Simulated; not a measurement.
Consider the substitution at a C–Si bond: `CO[Si](C)(O)Br` + `O/C=C\F` → `CO/C=C/F` + `CO[SiH](O)Br`.

Isolated molecules relaxed with PBE0-D4/def2-TZVP; ΔE leaves out vibrations. CBS: MP2 limit from def2 TZ/QZ plus the TZ coupled-cluster correction, frozen cores. Double bonds are as drawn, so ΔE can hold a change between cis and trans. DFT in def2-TZVPP. For Br outer-core shells are correlated without core-valence functions, which leaves a few kJ/mol of doubt a bond. Scalar relativity is left out up to krypton. One conformer a species, not always the lowest.

Q: Is it downhill or uphill in electronic energy at CCSD(T)/CBS, and by how much? (Estimate.)

A: the program gave: Uphill: ΔE = +112.0 kJ/mol.

Q: What do these levels give: PBE-D4, PBE0-D4, B2PLYP, r2SCAN, PBE0, HF/def2-TZVPP, SCS-MP2/def2-TZVPP, CCSD/def2-TZVPP, HF/def2-QZVPP, HF/CBS(def2), MP2/CBS(def2), CCSD/CBS(def2)? (An estimate is asked.)

A: The calculation gave: PBE-D4 108.8, PBE0-D4 111.5, B2PLYP 104.7, r2SCAN 111.0, PBE0 108.5, HF/def2-TZVPP 96.7, SCS-MP2/def2-TZVPP 105.4, CCSD/def2-TZVPP 107.3, HF/def2-QZVPP 96.6, HF/CBS(def2) 96.6, MP2/CBS(def2) 117.2, CCSD/CBS(def2) 111.5 kJ/mol.

Largest T1 diagnostic among the species: 0.013.

In def2-TZVPP, CCSD(T) changes the Hartree–Fock value by +11.0 kJ/mol (the triples alone add +0.4 kJ/mol) and MP2 changes it by +16.2 kJ/mol. The D4 term adds +5.1 kJ/mol with B3LYP and +2.9 kJ/mol with PBE0; it sums over pairs of atoms, weighted by their polarisabilities, and B3LYP, whose exchange is more repulsive, gets the larger term.

B3LYP here is the variant with VWN-RPA as its local correlation; programs differ in this.

Wall-clock times of runs on species here (7 to 13 atoms): PBE-D4/def2-TZVPP single point (4 runs), 1.6 to 7.5 s each on 2 to 4 threads, plus one NVIDIA H100 GPU for one of the runs; PBE0-D4/def2-TZVP vibrational analysis, 61 s on 2 threads. They ran on various AMD EPYC and Arm Neoverse processors. The hosts and some GPUs were shared, so the times are rough. The program was a development build.
